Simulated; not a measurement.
One start relaxed at several levels (unnamed code in def2-TZVP; correlated levels with the program's default frozen cores; r2SCANh unrestricted, CAM-B3LYP unrestricted, MP2 restricted, CCSD(T) restricted): [GeH3]+, multiplicity 1.

```xyz
4

Ge    -0.0030     0.0078     0.0024
H     -0.9020    -1.2233     0.0086
H     -0.6238     1.3754     0.0164
H      1.5287    -0.1599    -0.0274
```
Charge +1, spin multiplicity 1.

MP2 started from a stationary point reached with r2SCANh/def2-TZVP; CCSD(T) started from a stationary point reached with r2SCANh/def2-TZVP. Bonds are judged by distance (1.2 times the sum of covalent radii, 1.32 for bridging hydrogen, 1.5 where pieces are held stiffly; atoms across a flat four-ring of two O, N, S or halogen bridges, and doubly bridged s-block atoms, are not joined).

```tsv
level	first stationary point	lowering from it (kcal/mol)	final structure	point group	Ge–H bonds (Å)	lowest mode (cm⁻¹)	rough cost (core-s, shared machine)
r2SCANh	minimum	0.0	same bonds, trigonal planar	D3h	1.516	808	40
CAM-B3LYP	minimum	0.0	same bonds, trigonal planar	D3h	1.517	808	30
MP2	minimum	0.0	same bonds, trigonal planar	D3h	1.510	822	20 (from a pre-relaxed start)
CCSD(T)	minimum	0.0	same bonds, trigonal planar	D3h	1.519	797	80 (from a pre-relaxed start)
```

No other multiplicity that converged ends lower.
r2SCANh, CAM-B3LYP: At the end point <S²> = 0.00.
